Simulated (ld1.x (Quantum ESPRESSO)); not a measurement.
**plutonium (Pu): excitation energies, all-electron against PAW**

- Element: plutonium (Pu)
- Generator: ld1.x (Quantum ESPRESSO) 7.5
- Type: PAW
- Functional: PBEsol
- Relativity: scalar-relativistic
- Frozen core: [Xe] 4f14 5d10
- Valence charge: 16
- Reference configuration: 5f6 6s2 6p6 6d0 7s1.75 7p0 (charge +0.25)
- Partial waves: 6s (bound): rcut 2.10, rcutus 2.65 bohr; 7s (bound): rcut 2.10, rcutus 2.65 bohr; 6p (bound): rcut 2.75, rcutus 3.05 bohr; 7p (bound, empty): rcut 2.75, rcutus 3.05 bohr; 6d (bound, empty): rcut 2.10, rcutus 2.90 bohr; 6d channel at 1.5 Ry: rcut 2.10, rcutus 2.90 bohr; 5f (bound): rcut 1.85, rcutus 2.00 bohr; 5f channel at 1.1 Ry: rcut 1.85, rcutus 2.00 bohr
- Local potential: all-electron potential smoothed inside 2.95 bohr (lloc = -1)
- Core correction: Bessel-smoothed model core inside 1.85 bohr
- Augmentation charge: BESSEL, radius 1.35 bohr

Energies are relative to the spin-unpolarised reference configuration 5f6 6s2 6p6 6d0 7s1.75 7p0; without spin polarisation the order of configurations can differ from experiment. Not all tests gave a result: test run stopped at test 4 of 7 (negative rho).

Its overlap operator is not positive definite in a basis up to 400 Ry (lowest eigenvalue s -0.14, p -1.41, d -1.27), so the file is unfit for use: the generalised eigenproblem breaks down once the basis is large enough, and its test numbers describe a broken file.

| valence configuration | charge | ΔE all-electron (eV) | error AE − PS (meV) |
| --- | --- | --- | --- |
| 5f6 6s2 6p6 6d0 7s2 7p0 | 0 | -1.120 | +1.6 |
| 5f6 6s2 6p6 6d0 7s1 7p0 | +1 | 5.235 | +1.7 |
| 5f6 6s2 6p6 6d0 7s0 7p0 | +2 | 16.884 | +37 |

Levels in the configuration 5f6 6s2 6p6 6d0 7s2 7p0:

| level | all-electron (eV) | pseudo (eV) |
| --- | --- | --- |
| 5f | -1.997 | -1.981 |
| 6s | -49.080 | -49.074 |
| 6p | -22.414 | -22.406 |
| 7s | -3.883 | -3.887 |

The ghost test of this file was not conclusive.

Cost: the calculation behind this took 2.9 s of wall time on one thread (processor not recorded).
